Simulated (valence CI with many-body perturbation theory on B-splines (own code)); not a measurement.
**Which ion has this spectrum?**

A relativistic CI+MBPT calculation for an atom or ion with 13 electrons gives these levels (× 10³ cm⁻¹):

```csv
J,Parity,E,g
1/2,odd,0.00,0.64
1/2,even,1705.7,2.05
3/2,odd,5734.5,1.32
3/2,even,7136.7,1.61
5/2,even,7316.3,1.32
3/2,even,7498.4,0.97
1/2,even,7610.4,1.28
3/2,even,8006.5,0.83
3/2,odd,9126.1,0.79
5/2,even,9157.2,1.19
3/2,odd,9260.6,0.98
5/2,odd,9339.9,1.01
1/2,odd,9603.1,0.41
3/2,odd,9694.4,1.26
```

The energies are calculated, and their last digits are not significant.

Q: Which is it?
A. At72+
B. Fr74+
C. Rn73+
D. Pb69+

A: A. At72+, ground level (3s^2 3p1/2) J=1/2.

Time and hardware: the run behind this took 85 s (wall time) on one thread of Arm Neoverse V2. The host was shared with other jobs.
